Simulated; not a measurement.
All-electron atom: Am in [Rn] 5f7 7s2.

Method: scalar-relativistic Kohn-Sham, BLYP, spin-polarised, spherical densities, finite nucleus; open shells are filled with parallel spins first (spin-orbit coupling, left out, can overturn this in heavy ions); Fermi nuclear charge, rms radius 5.9048 fm; computed with a radial shooting solver on a logarithmic mesh with Libxc functionals.

Energy parts (eV):
| part | energy |
|---|---|
| total | -826344.87 |
| kinetic | 983942.51 |
| electron-nucleus | -2103015.66 |
| Hartree | 306380.59 |
| exchange-correlation | -13652.32 |

Orbitals (lengths in bohr, moments of r in powers of bohr; r(max) is where P^2 peaks):
orbital  occ.  eigenvalue (eV)       <r^4>    r(max)      <r>
1s up       1        -125408.8   1.649e-07  0.007663  0.01301
1s down     1        -125408.8   1.649e-07  0.007663  0.01301
2s up       1        -23741.31  0.00002222   0.04596  0.05460
2s down     1        -23741.30  0.00002222   0.04596  0.05460
2p up       3        -19510.82  0.00002088   0.03962  0.05131
2p down     3        -19510.80  0.00002088   0.03962  0.05131
3s up       1        -6055.208   0.0007821    0.1303   0.1409
3s down     1        -6054.494   0.0007819    0.1303   0.1409
3p up       3        -4889.360   0.0009549    0.1339   0.1459
3p down     3        -4888.611   0.0009548    0.1338   0.1459
3d up       5        -3923.692   0.0007404    0.1096   0.1329
3d down     5        -3923.106   0.0007402    0.1096   0.1329
4s up       1        -1569.884     0.01554    0.2896   0.3041
4s down     1        -1569.416     0.01554    0.2897   0.3041
4p up       3        -1189.311     0.02191    0.3110   0.3288
4p down     3        -1188.920     0.02190    0.3111   0.3289
4d up       5        -822.4317     0.02726    0.3138   0.3406
4d down     5        -822.0011     0.02722    0.3138   0.3406
4f up       7        -439.9596     0.02982    0.2707   0.3339
4f down     7        -439.2728     0.02970    0.2708   0.3338
5s up       1        -352.4959      0.2699    0.5971   0.6270
5s down     1        -350.2007      0.2671    0.5961   0.6254
5p up       3        -233.1512      0.4497    0.6651   0.7076
5p down     3        -230.1536      0.4445    0.6636   0.7053
5d up       5        -111.8503      0.9048    0.7480   0.8258
5d down     5        -108.2170      0.8977    0.7454   0.8231
5f up       7          -3.3794       14.26    0.9589    1.340
6s up       1         -51.5943       6.589     1.263    1.382
6s down     1         -48.0885       6.945     1.268    1.397
6p up       3         -23.4914       17.66     1.523    1.735
6p down     3         -20.9168       19.91     1.541    1.778
7s up       1          -3.8974       546.0     3.369    4.025
7s down     1          -3.5263       651.0     3.507    4.200

The highest occupied level is 5f up at -3.379 eV. The density falls to 0.001 e/bohr^3 at r = 5.18 bohr. Spin moment in Bohr magnetons: 7.

Timing: the run behind this took 0.41 s on one thread (processor not recorded).
